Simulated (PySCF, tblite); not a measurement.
Species: C8H7NO.
Geometry (GFN2-xTB, Å), atoms numbered from 1 in this order:
```xyz
17
C8H7NO angstrom
C      2.9137   -0.4756    0.1289
C      2.7334    0.6695   -0.5769
O      1.4187    0.9601   -0.6821
C      0.7496   -0.0135   -0.0338
N     -0.6263    0.0592    0.0005
C     -1.3859    1.0405   -0.5770
C     -2.6993    0.7694   -0.3308
C     -2.7469   -0.4228    0.4269
C     -1.4607   -0.8355    0.6144
C      1.6207   -0.9299    0.4887
H      3.8448   -0.9456    0.3686
H      3.4184    1.3490   -1.0415
H     -0.9254    1.8445   -1.1147
H     -3.5394    1.3521   -0.6524
H     -3.6296   -0.9129    0.7869
H     -1.0750   -1.6895    1.1326
H      1.3822   -1.8072    1.0518
```

Computed, not measured: PBE0/pcSseg-1 in PySCF (dipole) on a GFN2-xTB geometry, gas phase.

Masses are those of the commonest isotopes; rigid-rotor values at the optimised geometry. The values belong to one conformer with, in the numbering `[cH:1]1[cH:2][o:3][c:4](-[n:5]2[cH:6][cH:7][cH:8][cH:9]2)[cH:10]1`, O3–C4–N5–C6 0°.

Question: Give the principal moments of inertia and the rotational constants in GHz.

Answer: Ia = 108.15, Ib = 551.28, Ic = 659.42 u·Å²; 505379 MHz·u·Å²/I gives 4673, 916.7 and 766.4 MHz, that is A = 4.6731, B = 0.9167, C = 0.7664 GHz.

Question: What kind of rotor is it?

Answer: A near-prolate asymmetric top: κ = (2 × 916.7 − 4673 − 766.4)/(4673 − 766.4) = -0.92.

Question: Is it planar, by Δ = Ic − Ia − Ib?

Answer: Planar: Δ = Ic − Ia − Ib = 0.00 u·Å². For a rigid frame Δ = −2 Σ m c², so it vanishes when all atoms lie in the ab plane; here none is more than 0.01 Å from it.

Question: Where do the levels up to J = 5 lie, in MHz?

Answer: Above 0(0,0):
J = 1: 1(0,1) 1683, 1(1,1) 5440, 1(1,0) 5590
J = 2: 2(0,2) 5045, 2(1,2) 8655, 2(1,1) 9107, 2(2,1) 20376, 2(2,0) 20380
J = 3: 3(0,3) 10077, 3(1,3) 13477, 3(1,2) 14379, 3(2,2) 25425, 3(2,1) 25447, 3(3,1) 44586, 3(3,0) 44586
J = 4: 4(0,4) 16765, 4(1,4) 19900, 4(1,3) 21403, 4(2,3) 32154, 4(2,2) 32220, 4(3,2) 51327, 4(3,1) 51327, 4(4,1) 78140, 4(4,0) 78140
J = 5: 5(0,5) 25094, 5(1,5) 27921, 5(1,4) 30174, 5(2,4) 40560, 5(2,3) 40714, 5(3,3) 59757, 5(3,2) 59759, 5(4,2) 86566, 5(4,1) 86566, 5(5,1) 121041, 5(5,0) 121041
Those of J = 1 are B + C, A + C and A + B.

Question: Which types of transition are allowed, and where do some lines up to J = 5 fall?

Answer: The dipole components are |μa| = 1.29 D, |μb| = 0.51 D, |μc| = 0.00 D; the mirror of this Cs structure is the ab plane, so μc vanishes by symmetry and there are no c-type lines. The squared components, which scale the intensities, stand as 1.00 : 0.16 (a : b). Some lines, for components of 0.1 D or more:

```csv
type,branch,"J(Ka,Kc)",MHz,lower level (cm⁻¹)
a,Q,"4(1,3) ← 4(1,4)",1503,0.664
a,Q,"5(1,4) ← 5(1,5)",2253,0.931
b,Q,"1(1,0) ← 1(0,1)",3907,0.056
b,Q,"2(1,1) ← 2(0,2)",4062,0.168
b,Q,"4(1,3) ← 4(0,4)",4637,0.559
a,R,"4(1,4) ← 3(1,3)",6423,0.450
a,R,"5(2,3) ← 4(2,2)",8493,1.075
b,Q,"3(2,1) ← 3(1,2)",11069,0.480
b,Q,"5(3,2) ← 5(2,3)",19046,1.358
b,Q,"3(3,0) ← 3(2,1)",19139,0.849
b,Q,"3(3,1) ← 3(2,2)",19161,0.848
b,R,"5(3,3) ← 4(2,2)",27537,1.075
```

Question: Estimate the classical rotational partition function at 10 K, 25 K and 50 K.

Answer: Point group Cs, symmetry number σ = 1; q = (√π/σ)·√((kT/h)³/(ABC)), k/h = 20836.6 MHz/K: 2940 at 10 K, 11600 at 25 K, 32900 at 50 K.

Its GFN2-xTB frequencies are all real (lowest 44 cm⁻¹). Constants of a rigid frame at the computed geometry: no zero-point averaging, no centrifugal distortion. Quadrupole hyperfine structure (14N) is left out.

Wall time with 17 atoms in the input: PBE0/pcSseg-1 NMR shielding in PySCF, 70 s, on one thread of AMD EPYC 7R43. Time covers all that its run computed. The hosts were shared, so the times are rough.
